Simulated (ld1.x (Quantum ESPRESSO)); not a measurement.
**LDA (PZ) PAW dataset for Rb, scalar-relativistic all-electron reference.**

- Element: Rb (Z = 37)
- Generator: ld1.x (Quantum ESPRESSO) 7.5
- Type: PAW
- Functional: LDA (PZ)
- Relativity: scalar-relativistic
- Frozen core: [Kr]
- Valence charge: 1
- Reference configuration: 4d0 5s0 5p1
- Partial waves: 5s (bound, empty): rcut 2.80, rcutus 3.70 bohr; 5s channel at 2.05 Ry: rcut 2.80, rcutus 3.70 bohr; 5p (bound): rc 2.30 bohr; 5p channel at 1.15 Ry: rc 2.30 bohr; 4d (bound, empty): rcut 4.35, rcutus 4.80 bohr; 4d channel at 0.75 Ry: rcut 4.35, rcutus 4.80 bohr
- Local potential: all-electron potential smoothed inside 3.25 bohr (lloc = -1)
- Core correction: Bessel-smoothed model core inside 1.35 bohr
- Augmentation charge: BESSEL, radius 2.15 bohr

All-electron outer shells of the reference configuration (LDA (PZ), scalar-relativistic, ld1.x):

```tsv
shell	level (eV)	outermost node (bohr)	outermost maximum (bohr)
4s	-33.43	0.62	1.25
4p	-17.47	0.64	1.42
5s	-3.05	1.78	4.11
5p	-1.37	2.18	6.06
4d	-0.68	0.70	4.55
```

**Question.** Is a potential produced?

**Answer.** No. ld1.x (Quantum ESPRESSO) 7.5 stopped with "invmat: error in DGETRF": a PAW channel has rcut = rcutus, so it is not pseudised and its block of the matrix B = ⟨φ|χ⟩ is zero.

Cost: the calculation behind this lasted 0.11 s of wall time on one thread (processor not recorded).
